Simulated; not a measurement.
Pt IV, 75 electrons, occupied as [Xe] 4f14 5d7.

Method: Dirac Kohn-Sham, PW91, spin-unpolarised, spherical densities, point nucleus; open shells fill j = l - 1/2 first; computed with a radial shooting solver on a logarithmic mesh with Libxc functionals.

Energy parts (hartree):
| part | energy |
|---|---|
| total | -18446.3421 |
| kinetic | 21113.7974 |
| electron-nucleus | -46293.3061 |
| Hartree | 7091.0642 |
| exchange-correlation | -357.8976 |

Orbitals (lengths in bohr, moments of r in powers of bohr):
orbital	occ.	eigenvalue (hartree)	<r^2>	<r>	small-component weight
1s1/2	2	-2879.539	0.0004059	0.01714	8.76e-02
2s1/2	2	-506.5290	0.006142	0.07168	2.00e-02
2p1/2	2	-485.4843	0.004355	0.05906	2.01e-02
2p3/2	4	-421.9192	0.005546	0.06749	1.79e-02
3s1/2	2	-119.9578	0.03993	0.1865	6.66e-03
3p1/2	2	-110.5240	0.03646	0.1768	6.61e-03
3p3/2	4	-96.55078	0.04292	0.1923	5.98e-03
3d3/2	4	-80.86370	0.03298	0.1676	5.86e-03
3d5/2	6	-77.85258	0.03474	0.1723	5.69e-03
4s1/2	2	-26.79024	0.1945	0.4149	2.25e-03
4p1/2	2	-22.78987	0.1989	0.4179	2.15e-03
4p3/2	4	-19.46107	0.2321	0.4518	1.91e-03
4d3/2	4	-12.91538	0.2467	0.4617	1.71e-03
4d5/2	6	-12.29649	0.2586	0.4729	1.65e-03
5s1/2	2	-5.01944	1.012	0.9499	5.55e-04
4f5/2	6	-3.93514	0.3193	0.5121	1.27e-03
4f7/2	8	-3.80807	0.3286	0.5194	1.24e-03
5p1/2	2	-3.73791	1.192	1.027	4.74e-04
5p3/2	4	-3.17894	1.421	1.122	4.03e-04
5d3/2	4	-1.45673	2.483	1.465	2.36e-04
5d5/2	3	-1.39654	2.639	1.510	2.23e-04
6s1/2	0	-1.19009	6.137	2.344	1.01e-04
6p1/2	0	-0.90713	8.239	2.716	7.51e-05
6p3/2	0	-0.83446	9.507	2.921	6.62e-05

The highest occupied level is 5d5/2 at -38.002 eV. For comparison, the ionisation energy in NIST's Atomic Spectra Database is 43 eV (theoretical). In exact Kohn-Sham theory the highest level is minus the ionisation energy, but local and semilocal functionals leave it too shallow, through self-interaction and a potential that decays too fast; potentials with the right tail come closer. The density falls to 0.001 e/bohr^3 at r = 3.33 bohr.

Beside tabulated values, note that spin-unpolarised runs miss the spin-polarisation part of the exchange energy of open shells.

Cost: the run behind this took 0.21 s on one thread (processor not recorded).
